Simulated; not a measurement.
Effect of the nuclear size on neutral flerovium, [Rn] 5f14 6d10 7s2 7p2. Calculated with a radial shooting solver on a logarithmic mesh with Libxc functionals: Dirac Kohn-Sham, exchange-only LDA, spin-unpolarised, spherical densities, finite nucleus; open shells fill j = l - 1/2 first; Fermi nuclear charge, rms radius 6.1 fm. The rms radius is varied about that value; shifts are against it.

rms radius (fm)  total energy shift (eV)  density at nucleus (e/bohr^3)  1s1/2 shift (meV)  2s1/2 shift (meV)  5p1/2 shift (meV)  6s1/2 shift (meV)  6p1/2 shift (meV)  7s1/2 shift (meV)  7p1/2 shift (meV)
5.2491                              -873                      4.835e+07            -307000             -67200               -269               -351              -49.4              -40.0               1.05
5.8411                              -269                      4.358e+07             -94600             -20700              -83.0               -108              -15.2              -12.3              0.320
6.1036                                 0                      4.175e+07              0.000              0.000              0.000              0.000              0.000              0.000              0.000
6.3722                               276                      4.004e+07              97000              21200               85.3                110               15.7               12.6             -0.326
7.1107                              1030                      3.597e+07             364000              79400                321                414               59.1               47.1              -1.22

Slopes of the eigenvalues against <r^2> in GHz/fm^2, as finite differences over the two radii next to the reference (eigenvalue slopes, not the field-shift constants of lines): 1s1/2 7140000, 2s1/2 1560000, 5p1/2 6280, 6s1/2 8130, 6p1/2 1150, 7s1/2 926, 7p1/2 -24.1.

Run times: 5 timed runs behind this needed 0.25 s of wall time each, on one thread (processor not recorded).
